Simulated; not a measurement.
A structure relaxed at PBE0-D4/def2-TZVP, charge 0, multiplicity 1:

```csv
atom,x (Å),y (Å),z (Å)
C1,3.257,2.204,1.361
Zn2,1.961,1.141,0.431
O3,0.807,0.158,-0.476
Si4,-0.665,-0.537,-0.459
C5,-1.561,-0.148,1.144
C6,-1.671,0.114,-1.897
C7,-0.477,-2.392,-0.621
H8,3.631,1.672,2.238
H9,4.103,2.432,0.710
H10,2.814,3.145,1.693
H11,-1.695,0.931,1.271
H12,-2.554,-0.607,1.166
H13,-1.006,-0.524,2.009
H14,-2.659,-0.354,-1.938
H15,-1.815,1.195,-1.819
H16,-1.165,-0.087,-2.845
H17,0.096,-2.803,0.215
H18,0.050,-2.648,-1.544
H19,-1.450,-2.892,-0.639
```

Give its formula and SMILES.

C4H12OSiZn, `[CH3][Zn][O][Si](C)(C)C`.

Point group (tolerance 0.08 Å, 0.16 Å for H)?

C1.

Summarise the bond lengths by kind.

1 × C–Zn 1.918 Å; 12 × C–H 1.092 to 1.094 Å; 1 × O–Zn 1.766 Å; 1 × O–Si 1.628 Å; 3 × C–Si 1.872 to 1.877 Å.

Program: an electronic-structure code.

Wall-clock time of a run on this molecule (19 atoms): PBE0-D4/def2-TZVP relaxation, 57 s. It ran on one NVIDIA H100 GPU, with 2 threads (processor not recorded). The GPU was shared with other jobs. The program was a development build.
